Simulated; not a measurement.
Values are calculated unless marked as measured or tabulated.
Species: Rg. Configuration: [Rn] 5f14 6d10 7s1 (a chosen configuration; the ground configuration is not known). Code: a radial shooting solver on a logarithmic mesh with Libxc functionals. Model: Dirac Kohn-Sham, PBE, spin-unpolarised, spherical densities, point nucleus.

Normalised radial functions P(r) = r R(r) (large component), r in bohr:

```
   r/bohr * 6p1/2, o 5f7/2, + 7s1/2 (the largest magnitude, 1.28, reaches the edge; | marks zero, & curves that meet)
 0.001829                             o&
 0.002498                             o+*
 0.003413                             o+*
 0.004662                             o+ *
  0.00637                             o+  *
 0.008702                             &   *
  0.01189                             &    *
  0.01624                            +o    *
  0.02219                           + o    *
  0.03031                           + o *
  0.04141                           *+|o
  0.05657                       *     |+ o
  0.07729                      *      |  +  o
   0.1056                            *|+        o
   0.1442                           + |       *      o
   0.1971                          +  |        *     o
   0.2692                          *  |+     o
   0.3678               *    o        |    +
   0.5025     o                 *     |+
   0.6865  o                   +      |              *
   0.9378         o              +    |                        *
    1.281                   o         |    +            *
     1.75                          o  |      *      +
    2.391                            o| *            +
    3.267                             &         +
    4.463                             &    +
    6.097                             & +
    8.329                             &
```

6p1/2: eigenvalue -88.285 eV, 4 radial nodes at r = 0.0363, 0.111, 0.255, 0.550 bohr, <r> = 1.02 bohr, 90 % of the charge inside 1.45 bohr. 5f7/2: eigenvalue -59.554 eV, 1 radial node at r = 0.309 bohr, <r> = 0.741 bohr, 90 % of the charge inside 1.12 bohr. 7s1/2: eigenvalue -8.554 eV, 6 radial nodes at r = 0.0102, 0.0452, 0.118, 0.255, 0.519, 1.13 bohr, <r> = 2.56 bohr, 90 % of the charge inside 3.78 bohr.

The calculation behind this took 2.9 s (wall time) on one thread (processor not recorded).
